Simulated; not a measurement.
Reactions of `[SiH3][GeH2][SH]`.

Program: an electronic-structure code. Geometries: PBE0-D4/def2-TZVP. ΔE: electronic, gas phase. CCSD(T)/CBS adds triple-zeta CCSD(T) − MP2 to the extrapolated MP2 energy (def2 sets, frozen cores). This one scheme is used for every species, atoms too. No spin–orbit coupling; open shells (•) take unrestricted orbitals. Spin–orbit coupling would lower the free atoms: a little for S, Si; clearly for Ge. For Ge, Se outer-core shells are correlated without core-valence functions, so the limit isn't a true one: a few kJ/mol of doubt a bond, and 10 to 20 or more in all where bonds break to atoms. Scalar relativity is left out up to krypton. One conformer a species, not always the lowest.

Problem. Order these by ΔE at CCSD(T)/CBS, lowest first. (An estimate is asked.)
A. `[SiH3][GeH2][SH]` → `[GeH2]` + `[SiH3]S`
B. `[SiH3][GeH2][SH]` → Ge• + 6 H• + S• + Si•
C. `[SiH3][GeH2][SH]` + `OB(O)[SiH3]` → `OB([SiH3])O[SiH3]` + `[SH][GeH3]`
D. `[SiH3][GeH2][SH]` + `OBN[SiH3]` → `OBN([SiH3])[SiH3]` + `[SH][GeH3]`
E. `[SiH3][GeH2][SH]` + `[SiH3]C[SeH]` → `[SiH3]C[Se][SiH3]` + `[SH][GeH3]`
F. `[SiH3][GeH2][SH]` + `C=N` → `N=C[SiH3]` + `[SH][GeH3]`
G. `[SiH3][GeH2][SH]` + H₂ → `[SH][GeH3]` + SiH₄
H. `[SiH3][GeH2][SH]` + PH₃ → `[PH2][GeH2][SH]` + SiH₄

Solution. C (-80.6 kJ/mol), E (-40.2 kJ/mol), D (-29.7 kJ/mol), H (-11.4 kJ/mol), G (-0.9 kJ/mol), F (+33.6 kJ/mol), A (+176.5 kJ/mol), B (+2484.4 kJ/mol).

Largest T1 diagnostic: 0.014, for `OB([SiH3])O[SiH3]`.

Wall times of runs on species here (2 to 13 atoms): PBE0-D4/def2-TZVP relaxation (16 runs), 0.15 to 42 s each on 2 to 4 threads; PBE0-D4/def2-TZVP vibrational analysis (13 runs), 0.15 s to 2.8 min each on 2 threads. They ran on various AMD EPYC, Arm Neoverse and Intel Xeon processors (where recorded). Some hosts were shared with other jobs. The program was a development build.
